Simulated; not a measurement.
One start relaxed at several levels (unnamed code in def2-TZVP with def2 ECPs; correlated levels with the program's default frozen cores; r2SCANh unrestricted, CAM-B3LYP unrestricted, MP2 restricted, CCSD(T) restricted): RbCl, multiplicity 1.

```xyz
2

Rb    -0.8427    -0.7108    -0.7885
Cl     0.8427     0.7108     0.7885
```
Charge 0, spin multiplicity 1.

MP2 started from a stationary point reached with r2SCANh/def2-TZVP with def2 ECPs; CCSD(T) started from a stationary point reached with r2SCANh/def2-TZVP with def2 ECPs. Bonds are judged by distance (1.2 times the sum of covalent radii, 1.32 for bridging hydrogen, 1.5 where pieces are held stiffly; atoms across a flat four-ring of two O, N, S or halogen bridges, and doubly bridged s-block atoms, are not joined).

| level | first stationary point | lowering from it (kcal/mol) | final structure | point group | Cl–Rb bonds (Å) | lowest mode (cm⁻¹) | rough cost (core-s, shared machine) |
|---|---|---|---|---|---|---|---|
| r2SCANh | minimum | 0.0 | same bonds | C∞v | 2.856 | 227 | 50 |
| CAM-B3LYP | minimum | 0.0 | same bonds | C∞v | 2.854 | 228 | 40 |
| MP2 | minimum | 0.0 | same bonds | C∞v | 2.861 | 227 | 20 (from a pre-relaxed start) |
| CCSD(T) | minimum | 0.0 | same bonds | C∞v | 2.865 | 227 | 200 (from a pre-relaxed start) |

No other multiplicity that converged ends lower. Spin–orbit coupling is left out, which matters for heavy atoms.
r2SCANh, CAM-B3LYP: At the end point <S²> = 0.00.
CCSD(T): Frozen orbitals beyond the core potentials: 5.
